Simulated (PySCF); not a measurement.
C₄H₈OSi. Atoms are numbered in the order given.

```xyz
14

C     -0.3475     2.6566     0.0000
C      0.6849     1.5660     0.0000
C      0.3783     0.2673     0.0000
O      1.3156    -0.7598     0.0000
C      0.5070    -1.9617     0.0000
Si    -1.0903    -0.9093     0.0000
H     -1.3689     2.2415     0.0000
H     -0.2493     3.3058    -0.8865
H     -0.2493     3.3058     0.8865
H      1.7458     1.8467     0.0000
H      0.7172    -2.5687     0.8960
H      0.7172    -2.5687    -0.8960
H     -1.9544    -0.9617    -1.2131
H     -1.9544    -0.9617     1.2131
```
Charge 0, spin multiplicity 1.

The structure is a stationary point at ωB97X-D3(BJ)/def2-SVP. The structure was generated by enumeration; whether it is a known compound was not checked.

Computed with PySCF with PBE/def2-TZVP.

ESP charges are fitted to the potential on shells at 1.4 to 2.0 van der Waals radii. Atomic charges (e):

```json
[
 {"atom": "C1", "Mulliken": "___", "ESP fit": "-0.48", "IAO": "-0.42", "meta-Löwdin": "-0.34"},
 {"atom": "C2", "Mulliken": "-0.20", "ESP fit": "-0.18", "IAO": "-0.20", "meta-Löwdin": "-0.17"},
 {"atom": "C3", "Mulliken": "___", "ESP fit": "0.13", "IAO": "-0.08", "meta-Löwdin": "-0.03"},
 {"atom": "O4", "Mulliken": "___", "ESP fit": "-0.28", "IAO": "-0.33", "meta-Löwdin": "-0.32"},
 {"atom": "C5", "Mulliken": "-0.14", "ESP fit": "-0.10", "IAO": "-0.33", "meta-Löwdin": "-0.23"},
 {"atom": "Si6", "Mulliken": "0.11", "ESP fit": "0.23", "IAO": "0.66", "meta-Löwdin": "0.51"},
 {"atom": "H7", "Mulliken": "0.11", "ESP fit": "0.15", "IAO": "0.14", "meta-Löwdin": "0.11"},
 {"atom": "H8", "Mulliken": "0.12", "ESP fit": "0.15", "IAO": "0.15", "meta-Löwdin": "0.12"},
 {"atom": "H9", "Mulliken": "0.12", "ESP fit": "0.15", "IAO": "0.15", "meta-Löwdin": "0.12"},
 {"atom": "H10", "Mulliken": "0.09", "ESP fit": "0.15", "IAO": "0.15", "meta-Löwdin": "0.12"},
 {"atom": "H11", "Mulliken": "___", "ESP fit": "0.10", "IAO": "0.15", "meta-Löwdin": "0.12"},
 {"atom": "H12", "Mulliken": "___", "ESP fit": "0.10", "IAO": "0.15", "meta-Löwdin": "0.12"},
 {"atom": "H13", "Mulliken": "___", "ESP fit": "-0.05", "IAO": "-0.10", "meta-Löwdin": "-0.08"},
 {"atom": "H14", "Mulliken": "___", "ESP fit": "-0.05", "IAO": "-0.10", "meta-Löwdin": "-0.08"}
]
```

**Question.** Fill in the missing entries. (The exact figures need the calculation; the answer reports its results.)

**Answer.** 
- C1, Mulliken: -0.32
- C3, Mulliken: 0.11
- O4, Mulliken: -0.19
- H11, Mulliken: 0.11
- H12, Mulliken: 0.11
- H13, Mulliken: -0.01
- H14, Mulliken: -0.01

**Question.** Give the Mayer and Wiberg (Löwdin basis) orders of the bonds. (An estimate is asked for; the answer gives what the named calculation found.)

**Answer.** 
```csv
bond,Mayer,Wiberg
C1–C2,1.00,1.31
C2–C3,1.78,1.97
C3–O4,1.06,1.50
O4–C5,0.97,1.38
C3–Si6,1.01,1.04
C5–Si6,0.99,1.10
C1–H7,0.97,0.89
C1–H8,0.95,0.89
C1–H9,0.95,0.89
C2–H10,0.94,0.82
C5–H11,0.94,0.90
C5–H12,0.94,0.90
Si6–H13,0.92,0.93
Si6–H14,0.92,0.93
```
